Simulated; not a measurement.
A set of 12 reactions (bond dissociation), with CCSD(T)/CBS values in kJ/mol:

| reaction | ΔE |
| --- | --- |
| `[F][Ge]([F])([F])[I]` → `[F][Ge]([F])[F]`• + I• | 327.7 |
| `[NH2][Al]([OH])[SiH3]` → `[NH2][Al][OH]`• + `[SiH3]`• | 314.4 |
| `[OH][Ge]([OH])([OH])[SiH3]` → `[OH][Ge]([OH])[OH]`• + `[SiH3]`• | 328.9 |
| `O[SiH2]O` → `[OH]`• + `O[SiH2]`• | 573.6 |
| `C[CH2][Ga]([Cl])[O]C(C)C` → `C[CH2][Ga][Cl]`• + `CC(C)[O]`• | 424.4 |
| `CO[Si](C)(O)F` → F• + `CO[Si](C)O`• | 705.6 |
| `C=C[SiH](O)O[SiH2]O` → `[O][SiH2]O`• + `C=C[SiH]O`• | 602.5 |
| `C[O][Ga]([SH])[SH]` → `[SH][Ga][SH]`• + `C[O]`• | 409.5 |
| `OC[NH][GeH3]` → `[CH2]O`• + `[NH][GeH3]`• | 402.3 |
| `[OH][SbH2]` → `[OH]`• + `[SbH2]`• | 341.9 |
| `CC(C)OBS` → `[BH]S`• + `CC(C)[O]`• | 593.8 |
| `[SH][InH2]` → `[InH2]`• + `[SH]`• | 354.1 |

Gas-phase electronic energies from the program, PBE0-D4/def2-TZVP geometries. CCSD(T)/CBS adds triple-zeta CCSD(T) − MP2 to the extrapolated MP2 energy (def2 sets, frozen cores). This one scheme is used for every species, atoms too. Functionals use def2-TZVPP. B3LYP here is the variant with VWN-RPA as its local correlation; programs differ in this. No spin–orbit coupling; open shells (•) take unrestricted orbitals. Spin–orbit coupling would lower the free atoms: a little for F; strongly for I. def2 core potentials past Kr. Bonds to Ga, Ge, I, In, Sb are less sure, by a few kJ/mol each and by 10 to 20 or more in all where they break to atoms, as the def2 sets lack core-valence functions. Scalar relativity is left out up to krypton. Each species was taken in one conformer, which may not be the lowest.

**Question.** Give the mean, mean absolute and largest difference (level minus CCSD(T)/CBS, kJ/mol) for: PBE-D4, r2SCAN-D4, ωB97X-V, ωB97M-V, B2PLYP, PBE, r2SCAN, B3LYP, HF/def2-TZVPP, MP2/def2-TZVPP, SCS-MP2/def2-TZVPP, HF/def2-QZVPP, HF/CBS(def2), CCSD/CBS(def2). (Best estimate.)

**Answer.** Computed: 
| level | mean | mean absolute | largest |
| --- | --- | --- | --- |
| PBE-D4 | -28.7 | 28.8 | -62.1 |
| r2SCAN-D4 | -35.6 | 35.6 | -52.1 |
| ωB97X-V | -12.1 | 13.1 | -23.7 |
| ωB97M-V | -12.9 | 13.6 | -33.5 |
| B2PLYP | -25.6 | 25.6 | -36.6 |
| PBE | -36.5 | 36.5 | -75.5 |
| r2SCAN | -37.8 | 37.8 | -56.3 |
| B3LYP | -45.4 | 45.4 | -73.4 |
| HF/def2-TZVPP | -137.8 | 137.8 | -170.0 |
| MP2/def2-TZVPP | 12.4 | 17.6 | 38.7 |
| SCS-MP2/def2-TZVPP | 2.1 | 10.9 | 25.9 |
| HF/def2-QZVPP | -137.5 | 137.5 | -166.0 |
| HF/CBS(def2) | -137.5 | 137.5 | -165.4 |
| CCSD/CBS(def2) | -9.6 | 9.6 | -14.3 |

The largest T1 diagnostic in the set is 0.027, for `C=C[SiH]O`• (customary mark 0.045).

CCSD(T)/CBS is a level of theory with its own doubt, and the functionals carry their triple-zeta basis error, so these figures describe this set and don't rank the functionals.

Wall times of runs on species here (2 to 20 atoms): PBE-D4/def2-TZVPP single point (31 runs), 0.55 to 19 s each on 2 to 4 threads, plus one NVIDIA H100 GPU for 4 of the runs; r2SCAN-D4/def2-TZVPP single point (31 runs), 0.91 to 19 s each on 2 to 4 threads, plus one NVIDIA H100 GPU for 4 of the runs; wB97X-V/def2-TZVPP single point (31 runs), 0.86 to 33 s each on 2 to 4 threads, plus one NVIDIA H100 GPU for 4 of the runs; CCSD(T)/def2-QZVPP single point (10 runs), 2.7 to 28 s each on 2 threads, plus one NVIDIA H100 GPU for 5 of the runs; CCSD(T)/def2-TZVPP single point (31 runs), 1.1 s to 9.3 min each on 2 to 4 threads, plus one NVIDIA H100 GPU for 9 of the runs; PBE0-D4/def2-TZVP vibrational analysis (22 runs), 2.1 s to 2.8 min each on 2 to 4 threads. They ran on various AMD EPYC and Arm Neoverse processors (where recorded). Some hosts and some GPUs were shared with other jobs. The program was a development build.
